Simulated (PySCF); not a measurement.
Choosing a molecule for a target property.

All species are isolated and taken at one optimised geometry, non-relativistic unless stated; the electronic structure was computed with PySCF and density fitting.

Dipoles, sizes and rotational constants follow the conformer. The torsions of the flexible species, by atom-mapped SMILES:
- `[CH2:1]=[CH:2][C@@:3]1([C@@H:4]([F:5])[O:6][CH3:7])[CH2:8][CH2:9][SiH2:10]1`: C1–C2–C3–C4 -171°, C2–C3–C4–F5 70°, C3–C4–O6–C7 172°
- `[CH3:1][Si@:2]1([CH2:3][SiH3:4])[CH:5]=[CH:6][CH:7]=[C:8]1[C:9]#[N:10]`: C1–Si2–C3–Si4 60°
- `[SiH3:1][C@@:2]1([c:3]2[cH:4][cH:5][cH:6][cH:7][n:8]2)[CH2:9][SiH2:10]1`: Si1–C2–C3–C4 168°
- `[CH3:1][NH:2][CH:3]=[O:4]`: C1–N2–C3–O4 0°
- `[F:1][C:2]([F:3])=[C:4]([F:5])[P:6]1[CH:7]=[C:8]1[C:9]([F:10])([F:11])[F:12]`: C2–C4–P6–C7 168°, C7–C8–C9–F10 123°
- `[CH3:1][C:2](=[O:3])[O:4][SiH2:5][CH2:6]/[C:7]([F:8])=[CH:9]\[F:10]`: C1–C2–O4–Si5 180°, C2–O4–Si5–C6 177°, O4–Si5–C6–C7 176°, Si5–C6–C7–F8 -75°

The conformers of `CC#C[Si@@H]1C[SiH2][C@H](C#N)C1` aren't listed.

Question: Wanted: HOMO energy between -7.2 eV and -7 eV (PBE0/pcSseg-1) and HOMO–LUMO gap below 5 eV (PBE0/pcSseg-1), at GFN2-xTB geometries. Which candidate meets both?
A. `N(C)C=O`
B. `C[Si@]1(C[SiH3])C=CC=C1C#N`
C. `C1C[C@](C=C)([SiH2]1)[C@H](OC)F`
D. `[SiH3][C@@]1(c2ccccn2)C[SiH2]1`
E. `C[P+](C)(C)C`
F. `CC#C[Si@@H]1C[SiH2][C@H](C#N)C1`
G. `FC(=C(F)P1C(=C1)C(F)(F)F)F`

Answer: B. Computed values:
```csv
species,HOMO energy,HOMO–LUMO gap
C[P+](C)(C)C,-15.06 eV,11.63 eV
CC#C[Si@@H]1C[SiH2][C@H](C#N)C1,-7.83 eV,7.59 eV
FC(=C(F)P1C(=C1)C(F)(F)F)F,-7.68 eV,6.04 eV
N(C)C=O,-7.42 eV,8.37 eV
C[Si@]1(C[SiH3])C=CC=C1C#N,-7.05 eV,4.64 eV
C1C[C@](C=C)([SiH2]1)[C@H](OC)F,-6.85 eV,6.90 eV
[SiH3][C@@]1(c2ccccn2)C[SiH2]1,-6.48 eV,5.61 eV
```

Question: Wanted: dipole moment below 3 D (PBE0/pcSseg-1) and smallest rotational constant above 0.5 GHz (GFN2-xTB), at GFN2-xTB geometries. Which candidate meets both?
A. `N#CC1=CC=C[Si@]1(C)C[SiH3]`
B. `CNC=O`
C. `CC(=O)O[SiH2]C/C(F)=C\F`
D. `[C@H](OC)([C@@]1(CC[SiH2]1)C=C)F`

Answer: D. Computed values:
| species | dipole moment | smallest rotational constant |
| --- | --- | --- |
| [C@H](OC)([C@@]1(CC[SiH2]1)C=C)F | 1.84 D | 0.760 GHz |
| CC(=O)O[SiH2]C/C(F)=C\F | 2.22 D | 0.419 GHz |
| CNC=O | 3.99 D | 4.919 GHz |
| N#CC1=CC=C[Si@]1(C)C[SiH3] | 4.93 D | 0.614 GHz |

Time and hardware: 8 timed runs behind this (PBE0/pcSseg-1 NMR shielding; inputs of 9 to 23 atoms) needed 5.9 s to 3.5 min of wall time each (median 87 s), on one thread of various AMD EPYC, Arm Neoverse and Intel Xeon processors (where recorded). Some hosts were shared with other jobs.
